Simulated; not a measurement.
Program: an electronic-structure code.

input.yaml

```yaml
crystal:
  lattice:
    - [4.58, 0.0, 0.0]
    - [2.29, 3.966396, 0.0]
    - [0.0, 0.0, 17.382645]
  atoms:
    - { symbol: Be, position: [-0.1666667, 0.3333333, 0.0575286] }
    - { symbol: Be, position: [0.3333333, 0.3333333, 0.0575286] }
    - { symbol: Be, position: [-0.1666667, 0.8333333, 0.0575286] }
    - { symbol: Be, position: [0.3333333, 0.8333333, 0.0575286] }
    - { symbol: Be, position: [-0.00046789, 0.00038873, 0.16330774] }
    - { symbol: Be, position: [0.50008515, 0.00028852, 0.16320584] }
    - { symbol: Be, position: [4.57e-06, 0.49977869, 0.1636115] }
    - { symbol: Be, position: [0.50030013, 0.49949673, 0.16351585] }
    - { symbol: Be, position: [-0.16703499, 0.33382001, 0.26884089] }
    - { symbol: Be, position: [0.33296622, 0.33405356, 0.26865153] }
    - { symbol: Be, position: [-0.16618024, 0.83262329, 0.26834068] }
    - { symbol: Be, position: [0.33342219, 0.83275674, 0.2679345] }
    - { symbol: Be, position: [-0.00063734, -0.00058301, 0.37246164] }
    - { symbol: Be, position: [0.50098352, -0.00042146, 0.37137944] }
    - { symbol: Be, position: [-0.00031458, 0.50065401, 0.3758608] }
    - { symbol: Be, position: [0.4999939, 0.49958022, 0.37515203] }
    - { symbol: K, position: [0.29342565, -0.03296062, 0.53591013] }
basis:
  ecutwfc: 420.0
kpoints:
  mp_grid: { grid: [5, 5, 1] }
hamiltonian:
  xc: pbesol
scf:
  occupations: { method: fermi_dirac, width: 0.15 }
  lower_state_search: "off"
  max_iter: 76
neb:
  images: 0
  f_tol: 0.05
  max_iterations: 8
  order_check: false
  constraints: [{ sites: [0, 1, 2, 3] }]
  final_atoms:
    - { symbol: Be, position: [-0.1666667, 0.3333333, 0.0575286] }
    - { symbol: Be, position: [0.3333333, 0.3333333, 0.0575286] }
    - { symbol: Be, position: [-0.1666667, 0.8333333, 0.0575286] }
    - { symbol: Be, position: [0.3333333, 0.8333333, 0.0575286] }
    - { symbol: Be, position: [8.515e-05, 0.00028852, 0.16320584] }
    - { symbol: Be, position: [0.49953211, 0.00038873, 0.16330774] }
    - { symbol: Be, position: [0.00030013, 0.49949673, 0.16351585] }
    - { symbol: Be, position: [0.50000457, 0.49977869, 0.1636115] }
    - { symbol: Be, position: [-0.16703378, 0.33405356, 0.26865153] }
    - { symbol: Be, position: [0.33296501, 0.33382001, 0.26884089] }
    - { symbol: Be, position: [-0.16657781, 0.83275674, 0.2679345] }
    - { symbol: Be, position: [0.33381976, 0.83262329, 0.26834068] }
    - { symbol: Be, position: [0.00098352, -0.00042146, 0.37137944] }
    - { symbol: Be, position: [0.49936266, -0.00058301, 0.37246164] }
    - { symbol: Be, position: [-6.1e-06, 0.49958022, 0.37515203] }
    - { symbol: Be, position: [0.49968542, 0.50065401, 0.3758608] }
    - { symbol: K, position: [0.79342565, -0.03296062, 0.53591013] }
```

Launched with:

```bash
$ dft run input.yaml --threads 1 --pin off --max-ram 3072MiB --backend cpu --events-out ev --progress --plain --runs-dir out
```

Q: Does this input run?

A: The program refused the input.

```
Error: invalid value for `neb.images`: must be ≥ 1; got 0
```

Cost: the PBEsol path search behind this (17 atoms in its input) lasted 0.04 s of wall time on one thread of Intel Xeon Platinum 8259CL (Skylake/Cascade Lake). The host was shared with other jobs. The program was a development build.
